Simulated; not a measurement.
C₉H₅FMoO₃⁺, that is Mo(C6H5F)(CO)3 with one electron fewer. The state is a doublet with charge 1. Geometry PBE-D4/def2-SVP, that of the neutral singlet; atoms count from 1.

```xyz
19

Mo   -0.329    0.272   -0.560
C     0.616   -1.675    0.386
F     0.694   -2.902   -0.142
C     1.685   -0.764    0.159
C     1.589    0.542    0.734
C     0.490    0.898    1.572
C    -0.585   -0.027    1.737
C    -0.519   -1.341    1.176
H     2.542   -1.071   -0.454
H     2.395    1.267    0.552
H     0.435    1.898    2.022
H    -1.465    0.258    2.332
H    -1.317   -2.080    1.325
C    -0.788   -0.777   -2.169
O    -1.038   -1.435   -3.100
C     0.267    1.718   -1.763
O     0.645    2.582   -2.452
C    -2.126    1.080   -0.664
O    -3.192    1.558   -0.691
```

In the def2 sets Mo takes a core potential; there is no spin–orbit coupling. Single mean-field runs in def2-TZVP are fitted with def2-universal-jkfit.

Problem. Estimate the Mulliken populations from the PBE0/def2-TZVP orbitals of the program.

Solution. 
```tsv
atom	charge (e)	spin (α − β)	d electrons
Mo1	0.17	0.88	4.66
C2	0.43	0.00	–
F3	-0.12	0.00	–
C4	-0.23	0.01	–
C5	-0.06	-0.04	–
C6	-0.10	0.11	–
C7	-0.06	-0.04	–
C8	-0.23	0.01	–
H9	0.20	0.00	–
H10	0.19	0.00	–
H11	0.20	0.00	–
H12	0.19	0.00	–
H13	0.20	0.00	–
C14	0.12	-0.02	–
O15	-0.05	0.04	–
C16	0.11	-0.06	–
O17	-0.04	0.09	–
C18	0.11	-0.06	–
O19	-0.04	0.09	–
```
Mulliken values and Mayer orders depend strongly on the basis.

Problem. Where does the spin sit?

Solution. Summed by element: Mo 0.88, C -0.09, F 0.00, H 0.00, O 0.21, of 1 unpaired in all. Largest on single atoms: Mo1 0.88, C6 0.11, O17 0.09.

Problem. And the Mayer bond orders between bonded heavy atoms (over 0.3)?

Solution. Mo1–C4 0.40 (2.38 Å); Mo1–C5 0.39 (2.33 Å); Mo1–C6 0.34 (2.37 Å); Mo1–C7 0.39 (2.33 Å); Mo1–C8 0.40 (2.38 Å); Mo1–C14 1.13 (1.98 Å); Mo1–C16 1.12 (1.97 Å); Mo1–C18 1.12 (1.97 Å); C2–F3 1.12 (1.34 Å); C2–C4 1.21 (1.42 Å); C2–C8 1.21 (1.42 Å); C4–C5 1.15 (1.43 Å); C5–C6 1.22 (1.43 Å); C6–C7 1.22 (1.43 Å); C7–C8 1.15 (1.43 Å); C14–O15 2.32 (1.17 Å); C16–O17 2.31 (1.17 Å); C18–O19 2.31 (1.17 Å).
